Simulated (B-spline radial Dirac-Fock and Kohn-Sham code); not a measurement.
# X-ray scattering factor of Md²⁷⁺

System: Md²⁷⁺, [Xe] 4f14 5d6.

Calculated with a radial finite-basis atomic code, using Dirac-Fock densities. f₀ is the Fourier transform of the spherical electron density, S the Waller-Hartree incoherent function, and s = sin θ/λ.

```
s (Å⁻¹)      f₀       S
      0  74.000   0.000
   0.05  73.826   0.143
    0.1  73.310   0.563
   0.15  72.466   1.239
    0.2  71.316   2.139
   0.25  69.890   3.220
    0.3  68.225   4.440
   0.35  66.360   5.756
    0.4  64.337   7.129
   0.45  62.200   8.531
    0.5  59.989   9.936
    0.6  55.496  12.708
    0.7  51.116  15.388
    0.8  47.024  17.969
    0.9  43.312  20.449
      1  40.004  22.812
    1.1  37.076  25.036
    1.2  34.479  27.102
    1.4  30.053  30.754
    1.6  26.369  33.880
    1.8  23.245  36.657
      2  20.629  39.211
    2.5  16.118  44.922
      3  13.632  49.776
    3.5  11.942  53.679
      4  10.420  56.677
      5   7.732  60.849
      6   5.992  63.711
```

f₀ starts at the number of electrons, 74, and has fallen to half at s ≈ 1.10 Å⁻¹. The sum of ⟨r²⟩ over the electrons is 9.444 bohr².
